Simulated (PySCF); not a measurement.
# Magnetisability: SMILES C/C(F)=C/C/C=C/F, C₆H₈F₂

Geometry (Å), atoms numbered from 1 in this order:
```xyz
16

C     2.6647    0.7943   -0.4019
C     1.2262    0.4973   -0.6457
F     0.6199    1.4590   -1.3900
C     0.5306   -0.5516   -0.2384
C    -0.9294   -0.7688   -0.5148
C    -1.6981   -0.7718    0.7703
C    -2.5753    0.1601    1.0840
F    -3.2409    0.1430    2.2532
H     3.1892    0.8865   -1.3525
H     2.7596    1.7436    0.1244
H     3.1218    0.0071    0.1882
H     1.0321   -1.3004    0.3542
H    -1.3045    0.0136   -1.1744
H    -1.0567   -1.7371   -1.0084
H    -1.4884   -1.5686    1.4695
H    -2.8585    1.0029    0.4709
```

Theory: GIAO HF/pcSseg-1 magnetisability, rotational g tensor and spin-rotation constants, non-relativistic, gas phase in PySCF 2.14.0. Geometry: GFN2-xTB.

(1) How diamagnetic is it, and how anisotropic?

(2) Split it along the inertial axes a, b, c into diamagnetic and paramagnetic parts about the centre of mass, with the quadrupole moment.

(3) And the rotational g tensor?

Results:

(1) Isotropic -1162 × 10⁻³⁰ J/T², or -70.0 × 10⁻⁶ cm³/mol; principal values -1245, -1240, -1000 × 10⁻³⁰ J/T², anisotropy 243 × 10⁻³⁰ J/T² (root of half the summed squared differences of the principal values). The susceptibility is in cgs units.

(2) 
| axis | χ (10⁻⁶ cm³/mol) | diamagnetic (10⁻⁶ cm³/mol) | paramagnetic (10⁻⁶ cm³/mol) | summed x² of all electrons (Å²) | quadrupole Θ (D Å) |
| --- | --- | --- | --- | --- | --- |
| a | -74.5 | -368.5 | 294.0 | 318.6 | -6.26 |
| b | -64.1 | -1523.9 | 1459.7 | 46.3 | +4.82 |
| c | -71.2 | -1548.2 | 1477.0 | 40.6 | +1.44 |

Anisotropies 2χaa − χbb − χcc = -13.7 and 2χbb − χaa − χcc = +17.5 × 10⁻⁶ cm³/mol. Θ is traceless in Buckingham's convention.

(3) 
```csv
axis,rotational constant (GHz),g,nuclear part,electronic part
a,4.4352,-0.0164,0.5962,-0.6126
b,0.7922,-0.0092,0.5341,-0.5433
c,0.7766,-0.0057,0.5331,-0.5389
```
Asymmetric top; isotopes 12C, 19F, 1H; no vibrational averaging.

The PySCF run behind this (16 atoms in its input) took 13 s (wall time) on one thread of Arm Neoverse V2, with a peak memory of 0.81 GiB. The host was shared, so the time is rough.
